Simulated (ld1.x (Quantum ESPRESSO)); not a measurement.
**Transferability test, PAW potential for Cu**

Cu (Z = 29), PAW, made with ld1.x (Quantum ESPRESSO) 7.5 (PBE, scalar-relativistic). Core [Ar], reference 3d10 4s0 4p1. Waves: 4s (bound, empty): rcut 1.55, rcutus 2.10 bohr; 4s channel at 1.1 Ry: rcut 1.55, rcutus 2.10 bohr; 4p (bound): rcut 2.95, rcutus 3.30 bohr; 4p channel at 2.65 Ry: rcut 2.95, rcutus 3.30 bohr; 3d (bound): rcut 0.80, rcutus 1.00 bohr; 3d channel at 0.1 Ry: rcut 0.80, rcutus 1.00 bohr. Local part: all-electron potential smoothed inside 2.20 bohr (lloc = -1). Core correction: a·sin(br)/r model core, default radius (ld1.x builds one for every PAW set, though the input has nlcc=.false.). Augmentation charge: BG, radius 0.65 bohr.

Energies are relative to the spin-unpolarised reference configuration 3d10 4s0 4p1; without spin polarisation the order of configurations can differ from experiment.

```json
{"valence configuration": "3d10 4s1 4p0", "charge": "0", "ΔE all-electron (eV)": "-4.137", "error AE − PS (meV)": "-0.2"}
{"valence configuration": "3d10 4s0 4p0", "charge": "+1", "ΔE all-electron (eV)": "4.011", "error AE − PS (meV)": "+3.8"}
{"valence configuration": "3d9 4s0 4p0", "charge": "+2", "ΔE all-electron (eV)": "25.344", "error AE − PS (meV)": "-104"}
{"valence configuration": "3d9 4s1 4p1", "charge": "0", "ΔE all-electron (eV)": "2.674", "error AE − PS (meV)": "-62"}
{"valence configuration": "3d8 4s0 4p0", "charge": "+3", "ΔE all-electron (eV)": "64.364", "error AE − PS (meV)": "-649"}
{"valence configuration": "3d9 4s1 4p0", "charge": "+1", "ΔE all-electron (eV)": "7.441", "error AE − PS (meV)": "-80"}
{"valence configuration": "3d7 4s0 4p0", "charge": "+4", "ΔE all-electron (eV)": "124.073", "error AE − PS (meV)": "-2056"}
```

The run behind this needed 2.2 s on one thread (processor not recorded).
